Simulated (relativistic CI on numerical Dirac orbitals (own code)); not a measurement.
Method of calculation: Dirac-Coulomb-Breit CI, orbitals from a KLI potential per configuration, model QED, unscaled Slater integrals (own radial code, finite nucleus).

The strongest absorption lines from the ground level of an ion, among the configurations computed and to levels below about 158000 eV (vacuum wavelength in nm, gf): 0.00784 (0.007), 0.00793 (0.012), 0.00809 (0.026), 0.00814 (0.01), 0.00848 (0.067), 0.00860 (0.031), 0.00977 (0.3), 0.01035 (0.21).

(1) Which ion is it?
A. Mt107+
B. Md97+
C. At83+
D. Md99+

Answers

(1) D. Md99+ has 2 electrons and the ground level 1s2 1S_0; the strongest line goes to 1s.2p 1P°_1. The pattern of lines fixes the number of electrons, and along that sequence the line energies rise steadily with the charge (about as its square where n changes within one kind of shell, about linearly where n is kept but much faster in heavy ions where fine structure, which grows about as Z⁴, sets the gap, and irregularly where shells cross), which fixes Z. Configurations outside the model, such as inner-shell arrays, can give stronger lines. At this charge energies of transitions that change n are usually good to better than 1 %, and those within a shell (Δn = 0) to a few per cent.

LS names give the leading component of a level, which can be under half, so a name can repeat, a term be missing and a line seem to break the LS rules.

A run of the calculation behind this took 2.6 s on one thread (processor not recorded).
